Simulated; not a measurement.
The nuclear charge of neutral fermium is varied continuously with 100 electrons held in [Rn] 5f12 7s2. Calculated with a radial shooting solver on a logarithmic mesh with Libxc functionals: Dirac Kohn-Sham, PBE, spin-unpolarised, spherical densities, finite nucleus; open shells fill j = l - 1/2 first; Fermi nuclear charge, rms radius 5.89 fm (estimated from 0.836 A^(1/3) + 0.57 fm). By the Hellmann-Feynman theorem dE/dZ = E(electron-nucleus)/Z, the electronic potential at the nucleus (averaged over a nucleus of fixed radius).

Z = 99.75: E (hartree) -34651.5896; E(electron-nucleus)/Z (hartree) -916.299; HOMO 5f7/2; e(HOMO) (eV) -1.173; <r> HOMO (bohr) 1.190
Z = 100: E (hartree) -34881.2177; E(electron-nucleus)/Z (hartree) -920.728; HOMO 5f7/2; e(HOMO) (eV) -3.909; <r> HOMO (bohr) 1.156
Z = 100.25: E (hartree) -35111.9551; E(electron-nucleus)/Z (hartree) -925.173; HOMO 7s1/2; e(HOMO) (eV) -5.664; <r> HOMO (bohr) 3.672
Z = 100.5: E (hartree) -35343.8057; E(electron-nucleus)/Z (hartree) -929.635; HOMO 7s1/2; e(HOMO) (eV) -7.394; <r> HOMO (bohr) 3.517
Z = 100.75: E (hartree) -35576.7738; E(electron-nucleus)/Z (hartree) -934.114; HOMO 7s1/2; e(HOMO) (eV) -9.231; <r> HOMO (bohr) 3.384
Z = 101: E (hartree) -35810.8642; E(electron-nucleus)/Z (hartree) -938.612; HOMO 7s1/2; e(HOMO) (eV) -11.166; <r> HOMO (bohr) 3.267

The central difference of E at Z = 100 is -920.731 hartree, to compare with the third column; the second derivative is -17.7 hartree.

Time and hardware: 6 timed runs behind this took 0.23 to 0.55 s of wall time each (median 0.24 s), on one thread (processor not recorded).
